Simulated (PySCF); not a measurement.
**Dipole moment and polarisability of Cu(C2H4)F**

Compound: Cu(C2H4)F, C2H4CuF (singlet state).
Geometry (PBE0-D3(BJ)/def2-SVP, Å), atoms numbered from 1 in this order:
```xyz
8
C2H4CuF angstrom
Cu    -0.005   -0.001   -1.259
C     -0.388    0.566    0.638
C      0.392   -0.566    0.638
H      0.056    1.562    0.743
H     -1.476    0.506    0.756
H     -0.051   -1.561    0.754
H      1.481   -0.505    0.741
F     -0.008   -0.002   -3.011
```

Level: PBE0/def2-SVPD (PySCF), static field, nuclei fixed, core orbitals frozen in the response. The polarisability tensor in these axes (au):

```
x   39.53 -3.44  0.05
y   -3.44 42.15  0.00
z    0.05  0.00 53.84
```

Problem. Diagonalise the tensor; give its mean and Δα, where Δα² is half the sum of the squared differences of the eigenvalues.

Solution. Principal values 37.16, 44.52 and 53.84 au; mean 45.18 au = 6.69 Å³ = 7.45 × 10⁻⁴⁰ C²·m²/J; Δα = 14.48 au (32 % of the mean).

Problem. What is the dipole moment, and where does it point?

Solution. (0.02, 0.00, 5.94) D, 5.94 D in size, pointing from the negative to the positive side. Measured along this direction, the outermost atoms are F8 at the negative end and H5, H6, H7, H4 and 2 more at the positive end.

Problem. Directions of the eigenvectors, and the extent of the frame along each?

Solution. Largest value along (0.00, 0.00, 1.00), where the nuclei span 3.77 Å; middle along (-0.57, 0.82, 0.00), 2.51 Å; least along (0.82, 0.57, 0.00), 1.86 Å. The response follows the extents in order.

Problem. Orientational against electronic polarisability at 500 K (dilute gas, rigid molecules)?

Solution. In Gaussian units μ²/3kT = 170.27 Å³ against 6.69 Å³, a ratio of 25.44; the Debye molar polarisation (4π/3)N_A(α + μ²/3kT) is 446.4 cm³/mol, leaving out the vibrational part.

Problem. What would n − 1 = 2πNα be for an ideal gas of these molecules at 400 K and 1 atm, electronic part alone?

Solution. N = p/kT = 1.8347 × 10¹⁹ cm⁻³, so n − 1 = 2π × N × 6.69 × 10⁻²⁴ cm³ = 772 × 10⁻⁶ at long wavelengths.

Geometry: PBE0-D3(BJ)/def2-SVP; no solvent, vibrations or thermal averaging.

The run behind these numbers computed excited states as well. Time: 16 s wall. Hardware: an Arm Neoverse V2 with one thread, no GPU (shared host).
